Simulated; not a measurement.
Reactions of C₂H₆BFS (`CB(S)CF`).

Gas-phase electronic energies from the program, PBE0-D4/def2-TZVP geometries. CCSD(T)/CBS adds triple-zeta CCSD(T) − MP2 to the extrapolated MP2 energy (def2 sets, frozen cores). This one scheme is used for every species. Elements past krypton have def2 core potentials. For Br, Ga, Ge, Sn outer-core shells are correlated without core-valence functions, which leaves a few kJ/mol of doubt a bond. Scalar relativity is left out up to krypton. Each species was taken in one conformer, which may not be the lowest.

| reaction | CCSD/CBS(def2) (eV) |
| --- | --- |
| `CB(S)CF` + `C[SiH3]` → `CB(S)C[SiH3]` + `CF` | -0.15 |
| `CB(S)CF` + `C=C[O][SnH3]` → `C=COB(C)S` + `F[CH2][SnH3]` | -0.53 |
| `CB(S)CF` + H₂O → `CB(O)S` + `CF` | -1.23 |
| `CB(S)CF` + `[OH][GeH]([SiH3])[SH]` → `CB([SiH3])S` + `[OH][GeH]([SH])[CH2]F` | 0.59 |
| `CB(S)CF` + `N[CH](F)[GeH3]` → `CB(S)C(N)F` + `F[CH2][GeH3]` | 0.03 |
| `CB(S)CF` + `C[O][Zn][NH2]` → `COB(C)S` + `[NH2][Zn][CH2]F` | -0.65 |
| `CB(S)CF` + `[GaH2][Br]` → `CB(Br)CF` + `[SH][GaH2]` | 0.32 |
| `CB(S)CF` + `[SiH3][SiH2]Cl` → `CB(Cl)CF` + `[SiH3][SiH2]S` | 0.27 |
| `CB(S)CF` + `O[Si]([SiH3])(S)Cl` → `CB([SiH3])CF` + `O[Si](S)(S)Cl` | 0.43 |
| `CB(S)CF` + `CCBr` → `CB(S)Br` + `CCCF` | -1.08 |

(1) Give the CCSD(T)/CBS values in the same order. (An estimate is asked.)

Largest T1 diagnostic: 0.016, for `C[O][Zn][NH2]`.

Answers

(1) The program gave: -0.16, -0.52, -1.21, 0.57, 0.02, -0.67, 0.32, 0.27, 0.45, -1.08 eV.

Wall-clock times of runs on species here: PBE0-D4/def2-TZVP vibrational analysis (20 runs), 0.8 s to 3 min each. They ran on 2 to 4 threads of various AMD EPYC, Arm Neoverse and Intel Xeon processors (where recorded), plus one NVIDIA H100 GPU for one of the runs. Some shared hosts and GPUs; development build.
